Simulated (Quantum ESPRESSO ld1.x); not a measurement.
Species: Ti XI. Configuration: [Ne] 3s2 (the NIST ground configuration). Method: Dirac Kohn-Sham, relativistic LDA (MacDonald-Vosko exchange, VWN5 correlation), spin-unpolarised, spherical densities, point nucleus; computed with ld1.x of Quantum ESPRESSO 7.5.

Normalised radial functions P(r) = r R(r) (large component), r in bohr:

```
   r/bohr * 1s1/2, o 2p1/2, + 3s1/2 (the largest magnitude, 3.39, reaches the edge; | marks zero, & curves that meet)
 0.003571                             o+   *
 0.004503                             o+     *
 0.005633                             o+      *
 0.007048                             o+        *
 0.008817                             o +         *
  0.01103                             o +           *
  0.01391                             o +              *
   0.0174                             |o+                *
  0.02177                             |o +                  *
  0.02724                             | o+                    *
  0.03408                             | o+                      *
  0.04264                             |  &                       *
  0.05377                             |  +o                      *
  0.06727                             | +   o                  *
  0.08416                             |+      o             *
   0.1053                            +|         o      *
   0.1317                          +  |           &
   0.1661                        +    |       *     o
   0.2078                        +    |   *         o
     0.26                        +    | *           o
   0.3253                          +  |*          o
    0.407                             *+        o
   0.5132                             *    +o
   0.6421                             *  o     +
   0.8033                             * o       +
    1.005                             &       +
    1.257                             &     +
    1.586                             &  +
    1.984                             &+
    2.482                             &
```

1s1/2: eigenvalue -5093.6 eV, 0 radial nodes, <r> = 0.0698 bohr, 90 % of the charge inside 0.125 bohr. 2p1/2: eigenvalue -684.05 eV, 0 radial nodes, <r> = 0.285 bohr, 90 % of the charge inside 0.467 bohr. 3s1/2: eigenvalue -253.74 eV, 2 radial nodes at r = 0.0912, 0.392 bohr, <r> = 0.864 bohr, 90 % of the charge inside 1.26 bohr.

Cost: the calculation behind this took 0.85 s on one thread (processor not recorded).
